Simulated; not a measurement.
Worked example: C3H6FI + HI → C3H6I2 + HF

Species: C3H6FI `CC(I)CF`, singlet; HI, singlet; C3H6I2 (1,2-diiodopropane) `CC(I)CI`, singlet; HF (hydrogen fluoride), singlet. The partners trade F for I: C–F and H–I bonds give way to C–I and H–F.

Shapes, held fixed at every level: PBE0-D4/def2-TZVP. Flexible molecules stand in one conformer, not always the lowest. Programs: an electronic-structure code. Electronic energies: no zero-point or thermal term.

At CCSD(T)/def2-TZVPP; 1 Eh = 2625.50 kJ/mol:

```
species  energy (Eh)
 C3H6FI  -514.591892
     HI  -297.737430
 C3H6I2  -712.003166
     HF  -100.344537
```

Q: Work out ΔE of the reaction at this level.

A: 
1. Products less reactants: (-712.003166) + (-100.344537) − [(-514.591892) + (-297.737430)] = -0.018381 Eh = -48.3 kJ/mol.

Other levels give -41.1 (B2PLYP/def2-TZVPP) to -14.8 kJ/mol (HF/def2-TZVPP). No measured value is set beside it here. For atoms past krypton def2 sets carry core potentials with scalar relativity. Outer-core shells of I are correlated, in sets that cover them unevenly. CCSD(T)/def2-TZVPP lies outside the range of all other levels here, so it shouldn't be taken on trust. The median of the other levels is -37.6 kJ/mol.

Run times: 27 timed runs behind this (inputs of 2 to 11 atoms) took 0.25 s to 5.7 min of wall time each (median 3.6 s), on 2 to 4 threads of AMD EPYC 7R13 or Arm Neoverse V2 (where recorded), plus one NVIDIA H100 GPU for 7 of the runs. Some hosts and some GPUs were shared, and the program was a development build.
